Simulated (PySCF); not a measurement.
PySCF 2.14 output of an unrestricted r2SCAN0 calculation on a single atom or ion in def2-TZVPPD with the def2 core potential (60 electrons) (7s6p4d2f, 59 functions), with scalar relativity through the core potential:

```
SCF conv_tol = 1e-09
number electrons alpha = 13  beta = 12
    M. Bursch, H. Neugebauer, S. Ehlert, and S. Grimme.,  J. Chem. Phys. 156, 134105 (2022)
cycle= 1 E= -287.765019252926  delta_E= -0.00416  |g|= 0.02  |ddm|= 0.337
cycle= 2 E= -287.765145078843  delta_E= -0.000126  |g|= 0.0124  |ddm|= 0.0487
cycle= 3 E= -287.765185750884  delta_E= -4.07e-05  |g|= 0.000925  |ddm|= 0.0174
cycle= 4 E= -287.765186976157  delta_E= -1.23e-06  |g|= 0.000225  |ddm|= 0.00375
cycle= 5 E= -287.765187034489  delta_E= -5.83e-08  |g|= 1.2e-05  |ddm|= 0.00104
cycle= 6 E= -287.76518703455  delta_E= -6.05e-11  |g|= 6.51e-07  |ddm|= 2.75e-05
converged SCF energy = -287.76518703455  <S^2> = 0.75566243  2S+1 = 2.0056544
```

The run itself started from symmetry-adapted Hartree-Fock orbitals and held the occupation by maximum overlap, on a logarithmic radial grid, so the iterations belong to that start.

Q: Which element, charge and spin multiplicity is this?

A: Rn+ (radon, charge +1), multiplicity 2; the state was [Xe] 4f14 5d10 6s1 6p6, 2S determinant (an excited configuration).

Energies and moments cover only the electrons outside the core potential. Spin-orbit coupling, which splits the p, d and f shells strongly at this Z, is absent.
